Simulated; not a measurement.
Reactions of CH₆B₂OS (`BCSBO`).

Isolated molecules relaxed with PBE0-D4/def2-TZVP; ΔE leaves out vibrations. CBS: MP2 limit from def2 TZ/QZ plus the TZ coupled-cluster correction, frozen cores. This one scheme is used for every species. DFT in def2-TZVPP. One conformer a species, not always the lowest. Close contacts that the SMILES don't draw, and that count in the energies: S···B 2.14 Å in `BCSBO`.

```tsv
reaction	CCSD(T)/CBS(def2) (kcal/mol)
`BCSBO` + SiH₄ → `OB[SiH3]` + `BCS`	31.4
`BCSBO` + CH₃OH → `BCOC` + `OBS`	?
`BCSBO` + H₂ → `BO` + `BCS`	20.9
`BCSBO` + `N=CO` → `BOC=N` + `CSBO`	?
`BCSBO` + `OC(F)F` → `BCOC(F)F` + `OBS`	18.0
`BCSBO` + `NCCN` → `BNCCN` + `CSBO`	-31.3
`BCSBO` + `N=C[SiH3]` → `N=C([SiH3])BO` + `BCS`	?
`BCSBO` + NH₃ → `NBO` + `BCS`	-2.1
`BCSBO` + `OB[SiH3]` → `BOB[SiH3]` + `CSBO`	-18.2
`BCSBO` + ethanol → `CCOBO` + `BCS`	-8.7
```

Task: Fill in the missing values. (An estimate is asked.)

Result: the program gave: `BCSBO` + CH₃OH → `BCOC` + `OBS`: +13.9 kcal/mol; `BCSBO` + `N=CO` → `BOC=N` + `CSBO`: -19.3 kcal/mol; `BCSBO` + `N=C[SiH3]` → `N=C([SiH3])BO` + `BCS`: +22.4 kcal/mol.

Largest T1 diagnostic: 0.015, for `BOC=N`.

Wall times of runs on species here (2 to 14 atoms): PBE0-D4/def2-TZVPP single point (23 runs), 0.05 to 3.7 s each; PBE0-D4/def2-TZVP vibrational analysis (20 runs), 0.15 s to 3 min each. They ran on 2 to 4 threads of various AMD EPYC and Arm Neoverse processors (where recorded). Some hosts were shared, so the times are rough. The program was a development build.
